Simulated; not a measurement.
Lv, configuration [Rn] 5f14 6d10 7p4 6f2 (a chosen configuration; the ground configuration is not known). Method: Dirac Kohn-Sham, PBE, spin-unpolarised, spherical densities, point nucleus; open shells are shared between the two j in proportion to 2j + 1; computed with a radial shooting solver on a logarithmic mesh with Libxc functionals.

Spin-orbit splittings of the eigenvalues, e(l+1/2) - e(l-1/2), with zeta = 2 splitting/(2l+1) and mean radii in bohr:

shell  occ.  splitting (eV)  zeta (eV)  <r> j=l-1/2  <r> j=l+1/2
2p        6           13450       8967      0.02852      0.04282
3p        6            3278       2185      0.09170       0.1172
3d       10           525.9      210.4      0.09967       0.1064
4p        6           945.5      630.3       0.2092       0.2553
4d       10           144.3      57.73       0.2463       0.2580
4f       14           42.95      12.27       0.2369       0.2424
5p        6           277.8      185.2       0.4264       0.5148
5d       10           37.74      15.09       0.5398       0.5648
5f       14           8.516      2.433       0.6348       0.6496
6p        6               ?          ?       0.8884        1.105
6d       10           5.771      2.308        1.339        1.422
6f        2         0.02326   0.006647        8.902        9.325
7p        4           8.814      5.876        2.156        2.799
7d        0          0.3719     0.1488        4.549        4.909

Estimate the 6p splitting.

Answer. 63.62 eV (zeta = 42.41 eV).

Cost: the run behind this took 0.4 s on one thread (processor not recorded).
